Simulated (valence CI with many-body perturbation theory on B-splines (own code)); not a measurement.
**Level structure of Hs95+**

Method: configuration interaction combined with many-body perturbation theory (CI+MBPT): three valence electrons over a frozen Dirac-Fock core [Ne], a basis of 11 s, 11 p, 9 d, 7 f, 5 g, 2 h, 1 i functions for each j, with the one-electron correlation potential Σ1, the two-electron term Σ2, the three-electron term Σ3, Breit, model QED; selected CI, second order for the rest (own B-spline code, finite nucleus).

The last digits are not significant, and no measured levels were compared; by estimate large intervals hold to a few tenths of a per cent, small ones and those within an open d or f shell to about a per cent.

Levels 1 to 45 of 70, with energies above the lowest level, (3s^2 3p1/2) J=1/2. "Leading %" is the weight of the configuration and term that name the level; weights of strongly mixed levels are sums over their largest components and can fall short. In the jj column 3d3/2^4 stands for four electrons in 3d with j = 3/2. Lifetimes count E1, E2, E3, M1 and M2 decay at the calculated energies, and are blank where another channel may lead or the interval is too uncertain; long ones can be off by a factor of two.

```tsv
No.	Configuration	Term	J	E (eV)	Leading %	Lifetime	Second component	Leading jj
1	3s2 3p	2P°	1/2	0.0	100			3s^2 3p1/2 (100 %)
2	3s 3p2	4P	1/2	316.7	46	9.54 ps	33 % 3s 3p2 2S	3s 3p1/2^2 (100 %)
3	3s2 3p	2P°	3/2	2463.6	99	8.02 ps		3s^2 3p3/2 (99 %)
4	3s 3p2	4P	3/2	2725.0	84	1.14 ps	12 % 3s 3p2 2D	3s 3p1/2 3p3/2 (98 %)
5	3s 3p2	2D	5/2	2755.9	65	19.8 ps	34 % 3s 3p2 4P	3s 3p1/2 3p3/2 (100 %)
6	3s2 3d	2D	3/2	2777.8	35	78.0 fs	32 % 3s 3p2 2D	3s 3p1/2 3p3/2 (64 %)
7	3s 3p2	2P	1/2	2805.4	67	7.83 fs	32 % 3s 3p2 4P	3s 3p1/2 3p3/2 (100 %)
8	3s2 3d	2D	3/2	2857.1	62	5.35 fs	23 % 3s 3p2 2D	3s^2 3d3/2 (62 %)
9	3s 3p 3d	4F°	3/2	3062.3	67	7.99 ps	18 % 3s 3p 3d 2D°	3s 3p1/2 3d3/2 (94 %)
10	3s 3p 3d	2F°	5/2	3095.8	38	11.3 ps	36 % 3s 3p 3d 4F°	3s 3p1/2 3d3/2 (100 %)
11	3p3	2P°	3/2	3101.0	31	144 fs	17 % 3p3 2D°	3p1/2^2 3p3/2 (62 %)
12	3s 3p 3d	4D°	1/2	3145.4	52	10.3 fs	42 % 3s 3p 3d 2P°	3s 3p1/2 3d3/2 (100 %)
13	3s 3p 3d	2P°	3/2	3171.0	20	5.43 fs	20 % 3s 3p 3d 4D°	3s 3p1/2 3d3/2 (69 %)
14	3s2 3d	2D	5/2	3294.1	99	403 fs		3s^2 3d5/2 (99 %)
15	3p2 3d	2D	3/2	3442.1	44	2.52 ps	32 % 3p2 3d 4F	3p1/2^2 3d3/2 (99 %)
16	3s 3p 3d	4P°	5/2	3561.4	38	414 fs	32 % 3s 3p 3d 4D°	3s 3p1/2 3d5/2 (100 %)
17	3s 3p 3d	2F°	7/2	3587.7	42	466 fs	35 % 3s 3p 3d 4F°	3s 3p1/2 3d5/2 (100 %)
18	3s 3p 3d	2F°	5/2	3605.2	49	428 fs	25 % 3s 3p 3d 2D°	3s 3p1/2 3d5/2 (100 %)
19	3s 3p 3d	2P°	3/2	3609.2	40	220 fs	30 % 3s 3p 3d 2D°	3s 3p1/2 3d5/2 (99 %)
20	3p2 3d	2D	5/2	3936.2	37	414 fs	18 % 3p2 3d 4D	3p1/2^2 3d5/2 (99 %)
21	3s 3p2	4P	5/2	5206.7	65	32.3 fs	34 % 3s 3p2 2D	3s 3p3/2^2 (100 %)
22	3s 3p2	2S	1/2	5269.0	67	10.7 fs	21 % 3s 3p2 4P	3s 3p3/2^2 (100 %)
23	3s 3p2	2P	3/2	5280.4	57	5.26 fs	32 % 3s 3p2 2D	3s 3p3/2^2 (100 %)
24	3p3	2D°	5/2	5528.6	41	29.1 fs	23 % 3s 3p 3d 4D°	3s 3p3/2 3d3/2 (58 %)
25	3p3	4S°	3/2	5547.4	32	12.8 fs	26 % 3p3 2D°	3p1/2 3p3/2^2 (58 %)
26	3s 3p 3d	4P°	1/2	5562.8	78	13.2 fs	11 % 3s 3p 3d 4D°	3s 3p3/2 3d3/2 (94 %)
27	3s 3p 3d	4D°	3/2	5567.2	30	6.16 fs	18 % 3p3 4S°	3s 3p3/2 3d3/2 (68 %)
28	3s 3p 3d	2F°	7/2	5573.9	48	14.1 fs	42 % 3s 3p 3d 4F°	3s 3p3/2 3d3/2 (100 %)
29	3p3	2P°	1/2	5578.5	63	9.97 fs	20 % 3s 3p 3d 2P°	3p1/2 3p3/2^2 (63 %)
30	3p3	2D°	5/2	5583.8	35	6.72 fs	24 % 3s 3p 3d 4F°	3s 3p3/2 3d3/2 (64 %)
31	3s 3p 3d	2D°	3/2	5627.4	53	4.60 fs	16 % 3s 3p 3d 4P°	3s 3p3/2 3d3/2 (89 %)
32	3s 3p 3d	2F°	5/2	5644.5	47	3.78 fs	23 % 3p3 2D°	3s 3p3/2 3d3/2 (77 %)
33	3s 3p 3d	2P°	1/2	5660.3	48	3.58 fs	30 % 3p3 2P°	3s 3p3/2 3d3/2 (70 %)
34	3p2 3d	2F	5/2	5854.3	43	23.4 fs	32 % 3p2 3d 4F	3p1/2 3p3/2 3d3/2 (85 %)
35	3p2 3d	4F	3/2	5870.5	40	13.1 fs	24 % 3p2 3d 4D	3p1/2 3p3/2 3d3/2 (96 %)
36	3p2 3d	4D	1/2	5876.7	80	10.4 fs	16 % 3p2 3d 2P	3p1/2 3p3/2 3d3/2 (99 %)
37	3p2 3d	2G	7/2	5884.4	58	11.4 fs	25 % 3p2 3d 2F	3p1/2 3p3/2 3d3/2 (99 %)
38	3s 3d2	4F	3/2	5912.7	39	7.24 fs	16 % 3s 3d2 2D	3s 3d3/2^2 (58 %)
39	3p2 3d	4F	5/2	5919.3	25	8.19 fs	24 % 3p2 3d 2D	3p1/2 3p3/2 3d3/2 (71 %)
40	3p2 3d	2P	1/2	5926.4	25	11.1 fs	24 % 3p2 3d 4P	3p1/2 3p3/2 3d3/2 (70 %)
41	3s 3d2	4F	3/2	5953.6	29	4.69 fs	27 % 3p2 3d 2D	3p1/2 3p3/2 3d3/2 (62 %)
42	3s 3d2	4F	5/2	5976.1	22	3.93 fs	17 % 3p2 3d 2F	3s 3d3/2^2 (57 %)
43	3s 3p 3d	4F°	9/2	5992.4	100	13.9 ps		3s 3p3/2 3d5/2 (100 %)
44	3s 3d2	4P	1/2	6004.4	35	4.03 fs	26 % 3s 3d2 2S	3s 3d3/2^2 (70 %)
45	3s 3p 3d	2D°	5/2	6028.0	44	53.1 fs	39 % 3s 3p 3d 4P°	3s 3p3/2 3d5/2 (100 %)
```

The ionisation energy to 3s2 1S_0 of the next ion comes out as 17711 eV (NIST: 17700 ± 400 eV (theoretical)). All 70 levels together are meant to be complete up to 6649.4 eV.

The run behind this took 98 s on one thread of Arm Neoverse V2. The host was shared with other jobs.
